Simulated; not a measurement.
Q: All-electron atom: Fr V in [Hg] 6p3. Calculated with a radial shooting solver on a logarithmic mesh with Libxc functionals: scalar-relativistic Kohn-Sham, PBE, spin-polarised, spherical densities, finite nucleus; open shells are filled with parallel spins first (spin-orbit coupling, left out, can overturn this in heavy ions); Fermi nuclear charge, rms radius 5.6951 fm. Some entries of the table are withheld. Estimate them.

| orbital | occ. | eigenvalue (eV) | r(max) (bohr) | <1/r> (bohr^-1) |
|---|---|---|---|---|
| 1s up | 1 | -101350.1 | 0.008955 | 111.3 |
| 1s down | 1 | -101350.0 | 0.008955 | 111.3 |
| 2s up | 1 | -18576.44 | 0.05254 | 26.21 |
| 2s down | 1 | -18576.40 | 0.05254 | 26.21 |
| 2p up | 3 | -15717.09 | 0.04426 | 22.50 |
| 2p down | 3 | -15717.02 | 0.04426 | 22.50 |
| 3s up | 1 | -4613.296 | 0.1483 | 9.697 |
| 3s down | 1 | -4613.236 | 0.1483 | 9.697 |
| 3p up | 3 | -3806.960 | 0.1497 | 8.639 |
| 3p down | 3 | -3806.892 | 0.1497 | 8.639 |
| 3d up | 5 | -3044.817 | 0.1221 | 8.065 |
| 3d down | 5 | -3044.754 | 0.1221 | 8.065 |
| 4s up | 1 | -1147.004 | 0.3316 | 4.207 |
| 4s down | 1 | -1146.904 | 0.3317 | 4.207 |
| 4p up | 3 | -882.9326 | 0.3519 | 3.747 |
| 4p down | 3 | -882.8269 | 0.3519 | 3.747 |
| 4d up | 5 | -596.2208 | 0.3561 | 3.381 |
| 4d down | 5 | -596.1027 | 0.3561 | 3.381 |
| 4f up | 7 | -285.0044 | 0.3142 | 3.019 |
| 4f down | 7 | -284.8754 | 0.3142 | 3.020 |
| 5s up | 1 | -262.1020 | 0.7038 | 1.841 |
| 5s down | 1 | -261.8197 | 0.7040 | 1.841 |
| 5p up | 3 | -184.0309 | 0.7821 | 1.590 |
| 5p down | 3 | -183.7430 | 0.7824 | 1.591 |
| 5d up | 5 | -97.9109 | 0.9059 | 1.276 |
| 5d down | 5 | -97.3482 | 0.9051 | 1.284 |
| 6s up | 1 | -66.9619 | 1.556 | 0.7704 |
| 6s down | 1 | -64.4949 | 1.539 | 0.7802 |
| 6p up | 3 | -48.5023 | (1) | 0.6380 |
| 6p down | 0 | -45.7310 | (2) | 0.6380 |
| 6d up | 0 | -28.9417 | 2.428 | 0.4733 |
| 5f up | 0 | -27.9327 | (3) | 0.6831 |
| 7s up | 0 | -27.0068 | 3.296 | 0.3794 |
| 6d down | 0 | -26.6390 | 2.480 | 0.4589 |
| 5f down | 0 | -25.8427 | (4) | 0.6992 |
| 7p up | 0 | -21.2118 | 3.891 | 0.3228 |

A: 
(1) 6p up r(max) (bohr): 1.838
(2) 6p down r(max) (bohr): 1.828
(3) 5f up r(max) (bohr): 1.475
(4) 5f down r(max) (bohr): 1.400

Run time: the run behind this took 0.33 s of wall time on one thread (processor not recorded).
